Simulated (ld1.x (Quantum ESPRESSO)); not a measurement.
**How hard is this H (Z = 1) TM potential?**

- Element: H
- Generator: ld1.x (Quantum ESPRESSO) 7.5
- Type: norm-conserving Troullier–Martins (Kleinman–Bylander form)
- Functional: LDA (PZ)
- Relativity: non-relativistic
- Frozen core: none
- Valence charge: 1
- Reference configuration: 1s1
- Partial waves: 2p channel at 0.45 Ry: rc 0.65 bohr; 1s (bound): rc 0.70 bohr
- Local potential: the s channel
- Core correction: none

The pseudo-atom Hamiltonian at the reference potential is diagonalised in spherical Bessel functions j_l(qr) that vanish at 20 bohr, with q² up to the cutoff. All-electron valence levels (Ry): 1s -0.4673.

How do the lowest levels (Ry) of each channel move with the cutoff, and are there ghosts?

```csv
cutoff (Ry),p #1,p #2,s #1,d #1,d #2,f #1,f #2,Σ f·Δε (mRy)
8,0.0306,0.1008,-0.4098,0.0775,0.1862,0.1194,0.2598,57.5
12,0.0306,0.1007,-0.4307,0.0775,0.1862,0.1194,0.2598,36.6
15,0.0305,0.1007,-0.4379,0.0775,0.1862,0.1194,0.2598,29.4
21,0.0305,0.1007,-0.4502,0.0775,0.1862,0.1194,0.2598,17.1
25,0.0305,0.1007,-0.4535,0.0775,0.1862,0.1194,0.2598,13.8
35,0.0305,0.1007,-0.4602,0.0775,0.1862,0.1194,0.2598,7.1
45,0.0305,0.1007,-0.4633,0.0775,0.1862,0.1194,0.2598,4.0
50,0.0305,0.1007,-0.4646,0.0775,0.1862,0.1194,0.2598,2.8
60,0.0305,0.1007,-0.4657,0.0775,0.1862,0.1194,0.2598,1.6
70,0.0305,0.1007,-0.4664,0.0775,0.1862,0.1194,0.2598,0.9
90,0.0305,0.1007,-0.4670,0.0775,0.1862,0.1194,0.2598,0.3
400,0.0305,0.1007,-0.4673,0.0775,0.1862,0.1194,0.2598,0.0
```

Result: no extra level below or beside the all-electron valence levels (p, s, d, f tested); 10 mRy is reached at 30 Ry and 1 mRy at 70 Ry.

Run time: the calculation behind this needed 0.27 s of wall time on one thread (processor not recorded).
